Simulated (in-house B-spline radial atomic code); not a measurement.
# Ionising the mendelevium ion Md⁵⁺ with different functionals

Computed with an all-electron radial atomic-structure program (B-spline basis): four-component Dirac-Coulomb Hamiltonian, Fermi nucleus of rms radius 5.89206 fm, spin-restricted, spherical fractional occupations for the functionals, and exact exchange of hybrids averaged over the configuration. The ionisation energy is the difference of two self-consistent energies, [Rn] 5f10 → [Rn] 5f9, without Breit or QED terms; ε is the level of the shell that loses the electron (mean over j). The electron is taken from both j subshells in proportion to 2j + 1, so the result is a j average, not the step between ground levels.

| method | rung | ΔSCF (eV) | -ε(5f) (eV) |
| --- | --- | --- | --- |
| B3LYP | global hybrid | ? | ? |
| B97-1 | global hybrid | 79.78 | 72.79 |
| LC-wPBE | range-separated hybrid | ? | ? |
| CAM-B3LYP | range-separated hybrid | 79.67 | 74.61 |

(1) What does B3LYP give?

(2) What does LC-wPBE give?

(3) Among the functionals, which spreads more, the ΔSCF values or the orbital energies?

(4) How do they compare with the NIST value?

Results:

(1) ΔSCF 79.78 eV, and -ε(5f) = 72.68 eV.

(2) ΔSCF 79.84 eV, and -ε(5f) = 75.76 eV.

(3) The orbital energies: ΔSCF values span about 0.17 eV and the orbital energies 3.08 eV; here energy differences depend much less on the functional than eigenvalues do.

(4) NIST lists 76 eV ± 2 (tabulated theory, ground level to ground level). Errors run from +3.67 to +3.84 eV; all lie within about twice that uncertainty, so the table can't rank the methods.

Cost: 4 timed runs behind this took 2.3 to 8.8 s of wall time each, on one thread (processor not recorded).
